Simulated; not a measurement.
Values are calculated unless marked as measured or tabulated.
Correlation energies from several functionals, in hartree. Species: Cu [Ar] 3d10 4s1; Fr [Rn] 7s1; He+ 1s1; Be+ [He] 2s1. Code: a radial shooting solver on a logarithmic mesh with Libxc functionals. Model: non-relativistic Kohn-Sham, r2SCAN, spin-polarised, spherical densities, point nucleus; meta-GGA in the generalised Kohn-Sham scheme. Every spin shell is full or empty, so the densities are truly spherical. Functionals are evaluated on that one density, not self-consistently.

| functional | Cu | Fr | He+ | Be+ |
|---|---|---|---|---|
| PW92 | -2.5449 | -9.0772 | -0.029449 | -0.17278 |
| PBE | -1.3434 | -5.3699 | -0.0061511 | -0.054085 |
| LYP | -1.3695 | -4.7025 | 0 | -0.061422 |
| P86 | -1.5265 | -6.0379 | 0.0023005 | -0.054968 |
| OP (B88) | -1.3190 | -4.6123 | 0 | -0.068532 |
| TPSS | -1.3460 | -5.3660 | 0 | -0.052196 |
| r2SCAN | -1.3718 | -5.4138 | 0 | -0.050192 |
| B95 | -1.5999 | -6.6735 | 0 | -0.062160 |

Run times: 4 timed runs behind this took 0.1 to 0.48 s of wall time each, on one thread (processor not recorded).
